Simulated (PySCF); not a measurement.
The aim was a calculation of CH3Mg (SMILES [CH3][Mg]), doublet, geometry from GFN2-xTB (such geometries of metal compounds can be far from the true shape) (the spin is typed, not shown lowest) with CASSCF(9,7)/6-31G (PySCF).

The PySCF input:
```python
from pyscf import gto, scf, mcscf
import numpy

mol = gto.Mole()
mol.atom = '''
    Mg   -0.69844116   -0.41544249   -0.56530309
    C     0.83911434    0.49911685    0.67916091
    H     1.38690743   -0.26111309    1.24713351
    H     0.39746036    1.20199386    1.39437093
    H     1.56224005    1.04972799    0.06716722
'''
mol.basis = '6-31g'
mol.spin = 1
mol.verbose = 4
mol.build()

mf = scf.ROHF(mol)
mf.kernel()
mc = mcscf.CASSCF(mf, 7, 9)
mc.fix_spin_(ss=0.75)
mc.max_cycle_macro = 1
mc.kernel()
occ = numpy.linalg.eigvalsh(mc.fcisolver.make_rdm1(mc.ci, mc.ncas, mc.nelecas))[::-1]
ss = mc.fcisolver.spin_square(mc.ci, mc.ncas, mc.nelecas)[0]
print('natural occupations', occ.round(4), ' <S^2>', round(ss, 4))
```

What the program printed (banner, timings and long lists left out):

```
CAS (5e+4e, 7o), ncore = 6, nvir = 15
max_cycle_macro = 1
max_cycle_micro = 4
conv_tol = 1e-07
conv_tol_grad = None
orbital rotation max_stepsize = 0.02
orbital rotation threshold for CI restart = 0.01
augmented hessian ah_max_cycle = 30
augmented hessian ah_conv_tol = 1e-12
augmented hessian ah_linear dependence = 1e-14
augmented hessian ah_level shift = 1e-08
augmented hessian ah_start_tol = 2.5
augmented hessian ah_start_cycle = 3
augmented hessian ah_grad_trust_region = 3
kf_trust_region = 3
kf_interval = 4
ci_response_space = 4
ci_grad_trust_region = 3
with_dep4 0
natorb = False
canonicalization = True
sorting_mo_energy = False
ao2mo_level = 2
internal_rotation = False
******** <class 'pyscf.fci.addons.SpinPenaltyFCISolver'> ********
max. cycles = 50
conv_tol = 1e-08
davidson only = True
linear dependence = 1e-12
level shift = 0.001
max iter space = 12
nroots = 1
pspace_size = 400
spin = None
CASCI E = -239.160689600828  S^2 = 0.7500000
Set conv_tol_grad to 0.000316228
macro iter   1 ( 21 JK    4 micro), CASSCF E = -239.163356838163  dE = -2.66723733e-03  S^2 = 0.7500000
               |grad[o]|=0.00499  |grad[c]|=0.00616  |ddm|=0.0172  |maxRot[o]|= 0.31
1-step CASSCF not converged,   1 macro ( 21 JK   4 micro) steps
CASSCF canonicalization
Density matrix diagonal elements [1.99990994 1.99926449 1.99926449 1.98920976 0.99601316 0.00816908
 0.00816908]
CASSCF energy = -239.163356838163
CASCI E = -239.163356838163  E(CI) = -17.7771521801107  S^2 = 0.7500000
natural occupations [2.     1.9993 1.9993 1.9901 0.995  0.0082 0.0082]  <S^2> 0.75
```

Question: Why isn't this the intended calculation, and what should change?

Answer: max_cycle_macro is too small. The run doesn't converge: `1-step CASSCF not converged,   1 macro ( 21 JK   4 micro) steps`. Mend: leave the default.
```diff
 mc.fix_spin_(ss=0.75)
-mc.max_cycle_macro = 1
 mc.kernel()
```
The mended run converges to -239.19537 Eh.
